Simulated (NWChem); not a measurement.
System meant: InH₄O₃F; SMILES of its parts O.[F][In]([OH])[OH]

Here is an NWChem input.

```
start job
memory heap 200 mb stack 900 mb global 1100 mb
geometry units angstroms noautoz
  In    -0.081721     0.219774     0.121846
  F      1.442035    -0.863317     0.851836
  O      0.387122     1.920903    -0.793882
  H      1.343355     1.997903    -0.895913
  O     -1.857300    -0.315744     0.844800
  H     -2.475889     0.422326     0.881453
  O      0.097059    -1.702995    -1.149932
  H     -0.657703    -2.273146    -0.947478
  H      0.806093    -1.954604    -0.517420
end
basis spherical
  * library def2-svp
end
dft
  xc pbe0
  iterations 150
  mulliken
end
task dft energy
```

End of the output:

```
             Grid Information
             ----------------
          Grid used for XC integration:  medium
          Radial quadrature: Mura-Knowles
          Angular quadrature: Lebedev.
          Tag              B.-S. Rad. Rad. Pts. Rad. Cut. Ang. Pts.
          ---              ---------- --------- --------- ---------
          In                  1.55      123           9.0       590
          F                   0.50       49          11.0       434
          O                   0.60       49          11.0       434
          H                   0.35       45          12.0       434
          Grid pruning is: on
          Number of quadrature shells:   499
          Spatial weights used:  Erf1

          Convergence Information
          -----------------------
          Convergence aids based upon iterative change in
          total energy or number of iterations.
          Levelshifting, if invoked, occurs when the
          HOMO/LUMO gap drops below (HL_TOL):  1.00D-02
          DIIS, if invoked, will attempt to extrapolate
          using up to (NFOCK): 10 stored Fock matrices.

                    Damping( 0%)  Levelshifting(0.5)       DIIS
                  --------------- ------------------- ---------------
          dE  on:    start            ASAP                start
          dE off:    2 iters        150 iters           150 iters

      Screening Tolerance Information
      -------------------------------
          Density screening/tol_rho:  1.00D-10
          AO Gaussian exp screening on grid/accAOfunc:  14
          CD Gaussian exp screening on grid/accCDfunc:  20
          XC Gaussian exp screening on grid/accXCfunc:  20
          Schwarz screening/accCoul:  1.00D-08

      Superposition of Atomic Density Guess
      -------------------------------------

      charge =      49.0 In (Indium)

      symmetry species            s     p     d     f
      number of basis functions =10     7     6
      number of cont. functions = 4     4     2
      number of closed shells   = 5     3     2
      number of open shells     = 0     1     0
      open shell occupation     = 0     1     0
 ------------------------------------------------------------------------
 atomscf:atomd: error in atom scf                   0
 ------------------------------------------------------------------------
 ------------------------------------------------------------------------
  current input line :
    22: task dft energy
 ------------------------------------------------------------------------
 ------------------------------------------------------------------------
 This error has not yet been assigned to a category
 ------------------------------------------------------------------------
 For more information see the NWChem manual at https://nwchemgit.github.io

0:atomscf:atomd: error in atom scf:Received an Error in Communication
```

What is wrong, and how is it mended?

The program stopped with an error. Cause: the def2 basis of a heavy element holds valence functions alone and wants its effective core potential (without it all electrons must fit into that basis). This input runs:
```
start job
memory heap 200 mb stack 900 mb global 1100 mb
geometry units angstroms noautoz
  In    -0.081721     0.219774     0.121846
  F      1.442035    -0.863317     0.851836
  O      0.387122     1.920903    -0.793882
  H      1.343355     1.997903    -0.895913
  O     -1.857300    -0.315744     0.844800
  H     -2.475889     0.422326     0.881453
  O      0.097059    -1.702995    -1.149932
  H     -0.657703    -2.273146    -0.947478
  H      0.806093    -1.954604    -0.517420
end
basis spherical
  In library def2-svp
  F library def2-svp
  O library def2-svp
  H library def2-svp
end
ecp
  In library def2-ecp
end
dft
  xc pbe0
  iterations 150
  mulliken
end
task dft energy
```
It converges to -517.52606 Ha (PBE0/def2-SVP with def2 effective core potentials on In).
